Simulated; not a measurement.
The N5–H6 bond of H6InN (SMILES N.[InH3]) is stretched (multiplicity 1, the rest rigid).
Geometry at rest (charge 0, multiplicity 1):
```csv
atom,x (Å),y (Å),z (Å)
In,-0.3196,-0.0495,0.2361
H,0.5399,-0.8025,1.5501
H,-0.7235,1.6402,0.3527
H,-1.2110,-1.0539,-0.8723
N,1.6192,0.2510,-1.1964
H,1.3560,0.6955,-2.0691
H,2.0478,-0.6421,-1.4135
H,2.3147,0.8332,-0.7427
```

Correlated levels freeze the cores. Filled d and f shells under p-block atoms count as core.

Codes used: unnamed code (Gaussian basis) for Hartree–Fock, density functionals and correlated methods. Values without a source in brackets are computed. In def2 rows elements past Kr take small-core potentials, without spin–orbit coupling.

FIC-MRCISD+Q on CASSCF(2,2)/def2-TZVPP, total energies (hartree):

```csv
R (Å),CASSCF,MRCISD,weight c² of the reference
1.014,-247.178720,-247.491115,0.90178
1.775,-247.061847,-247.363334,0.89992
3.245,-247.009357,-247.301065,0.90187
```

Question: Add the Davidson correction (E_MRCISD − E_CASSCF)(1 − c²)/c² and give the energies above the first point at the three levels.

Answer: 
Corrections (hartree): -0.034026, -0.033529, -0.031740. Above the first point (kcal/mol):
- R = 1.775 Å: CASSCF 73.3, MRCISD 80.2, with the correction 80.5
- R = 3.245 Å: CASSCF 106.3, MRCISD 119.3, with the correction 120.7

The program is a quantum-chemistry and plane-wave code.
